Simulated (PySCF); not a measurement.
Al2(mu-NMe2)2(H)4 (C4H16Al2N2), SMILES C[N](C)[AlH2].C[N](C)[AlH2] (of the two monomers; the molecule is their bridged dimer), neutral, multiplicity 1. Atoms are numbered in the order given.

```xyz
24

Al    -1.3938     0.0000     0.0036
Al     1.3938     0.0000     0.0036
N      0.0000    -1.3935    -0.0002
C      0.0000    -2.2292    -1.2130
C      0.0000    -2.2371     1.2072
H     -0.8946    -2.8756    -1.2490
H      0.8946    -2.8756    -1.2490
H      0.0000    -1.5970    -2.1126
H      0.8946    -2.8838     1.2389
H     -0.8946    -2.8838     1.2389
H      0.0000    -1.6107     2.1108
H     -2.1663     0.0000    -1.3916
H     -2.1580     0.0000     1.4033
N      0.0000     1.3935    -0.0002
C      0.0000     2.2292    -1.2130
C      0.0000     2.2371     1.2072
H      0.8946     2.8756    -1.2490
H     -0.8946     2.8756    -1.2490
H      0.0000     1.5970    -2.1126
H     -0.8946     2.8838     1.2389
H      0.8946     2.8838     1.2389
H      0.0000     1.6107     2.1108
H      2.1663     0.0000    -1.3916
H      2.1580     0.0000     1.4033
```
Charge 0, spin multiplicity 1.

Geometry optimised at ωB97X-D3(BJ)/def2-SVP. The isomer is the one that the SMILES or the coordinates give; other isomers of the formula were not compared.

These are PBE/def2-SVP run with PySCF values and carry that method's errors.

Symmetry labels are those of the subgroup C2v that the program uses (full group C2v).

Computed valence orbital energies around the gap with their symmetry:
```json
[
 {"orbital": "HOMO−7", "symmetry": "B2", "energy (eV)": "-9.08"},
 {"orbital": "HOMO−6", "symmetry": "B1", "energy (eV)": "-8.75"},
 {"orbital": "HOMO−5", "symmetry": "A1", "energy (eV)": "-7.98"},
 {"orbital": "HOMO−4", "symmetry": "B2", "energy (eV)": "-7.78"},
 {"orbital": "HOMO−3", "symmetry": "A2", "energy (eV)": "-6.56"},
 {"orbital": "HOMO−2", "symmetry": "A1", "energy (eV)": "-6.54"},
 {"orbital": "HOMO−1", "symmetry": "B1", "energy (eV)": "-6.52"},
 {"orbital": "HOMO", "symmetry": "B1", "energy (eV)": "-6.15"},
 {"orbital": "LUMO", "symmetry": "B2", "energy (eV)": "-0.62"},
 {"orbital": "LUMO+1", "symmetry": "A1", "energy (eV)": "0.02"},
 {"orbital": "LUMO+2", "symmetry": "A2", "energy (eV)": "0.71"},
 {"orbital": "LUMO+3", "symmetry": "A1", "energy (eV)": "0.86"}
]
```
